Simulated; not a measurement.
Program: an electronic-structure code. Geometries: PBE0-D4/def2-TZVP. ΔE: electronic, gas phase. CCSD(T)/CBS adds triple-zeta CCSD(T) − MP2 to the extrapolated MP2 energy (def2 sets, frozen cores). DFT in def2-TZVPP. For Ga, Ge outer-core shells are correlated without core-valence functions, which leaves a few kJ/mol of doubt a bond. Scalar relativity is left out up to krypton. One conformer a species, not always the lowest.

Reaction (cleavage of the Si–Ge bond): `[SiH3][GeH]1[CH2][S]1` + `[OH][Ga]([OH])[F]` → `[OH][Ga]([F])[O][SiH3]` + `[CH2]1[S][GeH2]1`

Q: Is it downhill or uphill in electronic energy at CCSD(T)/CBS, and by how much? (Best estimate.)

A: the program gave: Downhill: ΔE = -67.9 kJ/mol.

Q: What do these levels give: r2SCAN-D4, ωB97X-V, PBE0, SCS-MP2/def2-TZVPP, CCSD(T)/def2-TZVPP, MP2/CBS(def2)? (An estimate is asked.)

A: Computed: r2SCAN-D4 -63.6, ωB97X-V -70.8, PBE0 -56.4, SCS-MP2/def2-TZVPP -78.6, CCSD(T)/def2-TZVPP -70.4, MP2/CBS(def2) -69.1 kJ/mol.

Largest T1 diagnostic among the species: 0.014.

From PBE to PBE0 (25 % exact exchange), in def2-TZVPP and without D4, ΔE moves by −9.5 kJ/mol. In def2-TZVPP, CCSD(T) changes the Hartree–Fock value by +30.8 kJ/mol (the triples alone add +4.5 kJ/mol) and MP2 changes it by +29.5 kJ/mol.

Wall times of runs on species here (6 to 10 atoms): PBE0-D4/def2-TZVPP single point (4 runs), 1.2 to 5.5 s each; PBE0-D4/def2-TZVP vibrational analysis (3 runs), 70 s to 1.8 min each. They ran on 2 to 4 threads of various AMD EPYC and Intel Xeon processors (where recorded). Some hosts were shared, and the program was a development build.
